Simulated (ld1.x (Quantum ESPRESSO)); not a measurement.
**Logarithmic derivatives: Pa, PAW**

Pa (Z = 91), PAW, made with ld1.x (Quantum ESPRESSO) 7.5 (PBEsol, scalar-relativistic). Core [Xe] 4f14 5d10, reference 5f2 6s2 6p6 6d1 7s2 7p0. Waves: 6s (bound): rcut 1.90, rcutus 2.35 bohr; 7s (bound): rcut 1.90, rcutus 2.35 bohr; 6p (bound): rcut 3.05, rcutus 4.00 bohr; 7p (bound, empty): rcut 3.05, rcutus 4.00 bohr; 6d (bound): rcut 2.35, rcutus 2.60 bohr; 6d channel at 1.25 Ry: rcut 2.35, rcutus 2.60 bohr; 5f (bound): rcut 1.75, rcutus 1.90 bohr; 5f channel at 2.2 Ry: rcut 1.75, rcutus 1.90 bohr. Local part: all-electron potential smoothed inside 2.60 bohr (lloc = -2). Core correction: Bessel-smoothed model core inside 1.70 bohr. Augmentation charge: BESSEL, radius 1.85 bohr.

The phase is arctan(r·u′/u) with u = r·R(r), unwrapped; energies in Ry, scanned from -5 to 5 Ry. A pole is an energy at which the radial function vanishes at the test radius. The pseudo phase is shifted by a multiple of π to meet the all-electron one at the reference energy, and phase errors are pseudo minus all-electron; the curves can meet again beyond the range given. Levels narrower than the energy grid can be missing from the lists of poles.

| channel | radius (bohr) | reference energy (Ry) | poles, all-electron | poles, pseudo | unbroken range about the reference energy with phases within 0.05 rad | phase error 1 Ry above the reference energy (rad) |
| --- | --- | --- | --- | --- | --- | --- |
| s | 4.35 | -0.31 | 0.30, 3.60 | 0.30, 3.59 | the whole range | -0.000 |
| p | 4.35 | -0.08 | -1.63, 1.12, 4.75 | -1.63, 1.02, 4.06 | below 1.5 | -0.018 |
| d | 4.35 | -0.18 | 0.06, 2.51 | 0.06, 2.51 | below 4.1 | +0.000 |
| f | 4.35 | -0.17 | -0.15, 1.73, 4.69 | -0.15, 1.73, 4.72 | the whole range | +0.002 |

Phases in the f channel:

| E (Ry) | all-electron | pseudo |
| --- | --- | --- |
| -5.00 | 1.470 | 1.470 |
| -4.74 | 1.468 | 1.468 |
| -4.48 | 1.465 | 1.465 |
| -4.22 | 1.462 | 1.462 |
| -3.96 | 1.459 | 1.459 |
| -3.70 | 1.455 | 1.455 |
| -3.44 | 1.451 | 1.451 |
| -3.18 | 1.447 | 1.447 |
| -2.92 | 1.442 | 1.442 |
| -2.66 | 1.436 | 1.436 |
| -2.40 | 1.429 | 1.429 |
| -2.14 | 1.422 | 1.422 |
| -1.88 | 1.413 | 1.413 |
| -1.62 | 1.403 | 1.403 |
| -1.36 | 1.390 | 1.390 |
| -1.10 | 1.373 | 1.373 |
| -0.84 | 1.350 | 1.350 |
| -0.58 | 1.315 | 1.315 |
| -0.32 | 1.226 | 1.226 |
| -0.06 | -1.804 | -1.804 |
| 0.20 | -1.961 | -1.961 |
| 0.46 | -2.217 | -2.217 |
| 0.72 | -3.134 | -3.131 |
| 0.98 | -4.220 | -4.219 |
| 1.24 | -4.522 | -4.521 |
| 1.50 | -4.644 | -4.644 |
| 1.76 | -4.719 | -4.719 |
| 2.02 | -4.780 | -4.780 |
| 2.28 | -4.847 | -4.847 |
| 2.54 | -4.949 | -4.949 |
| 2.80 | -5.200 | -5.199 |
| 3.06 | -6.427 | -6.413 |
| 3.32 | -7.443 | -7.438 |
| 3.58 | -7.653 | -7.650 |
| 3.84 | -7.738 | -7.736 |
| 4.10 | -7.786 | -7.784 |
| 4.36 | -7.820 | -7.818 |
| 4.62 | -7.847 | -7.845 |
| 4.88 | -7.871 | -7.868 |

The run behind this took 2.8 s on one thread (processor not recorded).
